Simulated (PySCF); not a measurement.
Si(Cl)(H)(SMe)2 (C2H7ClS2Si), SMILES CS[SiH](Cl)SC. Atoms are numbered in the order given.

```xyz
13

Si     0.0026     0.4450     0.2026
Cl     0.5914     0.4368     2.2009
S      1.1656    -0.8854    -1.0081
C      2.6941     0.1243    -1.1852
S     -2.0283    -0.2180     0.1669
C     -2.3784     0.0387    -1.6237
H      0.1976     1.8476    -0.3050
H      3.3584    -0.4275    -1.8762
H      3.2028     0.2388    -0.2090
H      2.4731     1.1204    -1.6157
H     -2.3743     1.1153    -1.8823
H     -1.6491    -0.5050    -2.2536
H     -3.3911    -0.3701    -1.7994
```
Charge 0, spin multiplicity 1.

Coordinates come from a PBE-D3(BJ)/def2-SVP optimisation. One conformer was computed; it need not be the lowest.

All values below come from PBE/def2-TZVP (PySCF).

ESP charges are fitted to the potential on shells at 1.4 to 2.0 van der Waals radii. Atomic charges (e):

```csv
atom,meta-Löwdin,ESP fit,IAO
Si1,0.64,-0.05,0.73
Cl2,-0.28,-0.06,-0.30
S3,-0.15,-0.04,-0.15
C4,-0.39,-0.55,-0.50
S5,-0.14,-0.05,-0.14
C6,-0.39,-0.43,-0.50
H7,-0.09,0.06,-0.12
H8,0.14,0.22,0.17
H9,0.13,0.21,0.16
H10,0.13,0.19,0.16
H11,0.13,0.17,0.16
H12,0.14,0.15,0.16
H13,0.14,0.19,0.17
```

Task: Give the Mayer and Wiberg (Löwdin basis) orders of the bonds. (The exact figures need the calculation; the answer reports its results.)

Result: 
| bond | Mayer | Wiberg |
|---|---|---|
| Si1–Cl2 | 1.15 | 1.82 |
| Si1–S3 | 1.20 | 1.57 |
| S3–C4 | 1.02 | 1.44 |
| Si1–S5 | 1.20 | 1.58 |
| S5–C6 | 1.02 | 1.44 |
| Si1–H7 | 0.88 | 0.91 |
| C4–H8 | 0.95 | 0.93 |
| C4–H9 | 0.95 | 0.94 |
| C4–H10 | 0.95 | 0.94 |
| C6–H11 | 0.95 | 0.94 |
| C6–H12 | 0.95 | 0.93 |
| C6–H13 | 0.95 | 0.93 |
